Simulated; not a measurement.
Gas-phase electronic energies from the program, PBE0-D4/def2-TZVP geometries. CBS: MP2 limit from def2 TZ/QZ plus the TZ coupled-cluster correction, frozen cores. This one scheme is used for every species. Functionals use def2-TZVPP. HSE06 is defined as in plane-wave codes. Triplets are unrestricted, without spin–orbit coupling. One conformer a species, not always the lowest.

Consider the formal loss of a carbene: `CBC1[SiH2][SiH2]1` → `BC1[SiH2][SiH2]1` + `[CH2]` (triplet).

**Question.** Is it downhill or uphill in electronic energy at CCSD(T)/CBS, and by how much? (Estimate.)

**Answer.** The calculation gave: Uphill: ΔE = +5.00 eV.

**Question.** What do these levels give: PBE-D4, PBE0-D4, BHLYP-D4, r2SCAN, HSE06, BHLYP, CAM-B3LYP, MP2/def2-SVP, CCSD(T)/def2-SVP, CCSD(T)/def2-TZVPP, SCS-MP2/def2-QZVPP, CCSD/CBS(def2)? (Best estimate.)

**Answer.** The calculation gave: PBE-D4 5.07, PBE0-D4 4.99, BHLYP-D4 4.83, r2SCAN 4.78, HSE06 4.94, BHLYP 4.76, CAM-B3LYP 4.94, MP2/def2-SVP 4.92, CCSD(T)/def2-SVP 4.81, CCSD(T)/def2-TZVPP 4.89, SCS-MP2/def2-QZVPP 5.10, CCSD/CBS(def2) 4.90 eV.

**Question.** What do rigid-rotor, harmonic-oscillator terms from PBE0-D4/def2-TZVP frequencies (298.15 K, 1 bar) make of the CCSD(T)/CBS value? (Estimate.)

**Answer.** The program gave: ΔZPE = -0.30 eV, ΔH = +4.76 eV, ΔS = 141 J/(mol·K), ΔG = +4.32 eV. Open shells count their whole term as degenerate. Modes under 50 cm⁻¹ make the entropy rough.

Largest T1 diagnostic among the species: 0.014.

At CCSD(T), def2-SVP lies −0.19 eV from the extrapolated value and def2-TZVPP −0.12 eV. From BLYP to BHLYP (50 % exact exchange), in def2-TZVPP and without D4, ΔE moves by −0.03 eV.

Wall-clock times of runs on species here (3 to 14 atoms): PBE-D4/def2-TZVPP single point (3 runs), 0.5 to 3.9 s each; BHLYP-D4/def2-TZVPP single point (3 runs), 0.41 to 4.6 s each; MP2/def2-QZVPP single point (2 runs), 31 to 33 s each; CCSD(T)/def2-TZVPP single point (3 runs), 1 s to 12 min each. They ran on 2 to 4 threads of AMD EPYC 7R13 or Arm Neoverse V2. The hosts were shared, so the times are rough. The program was a development build.
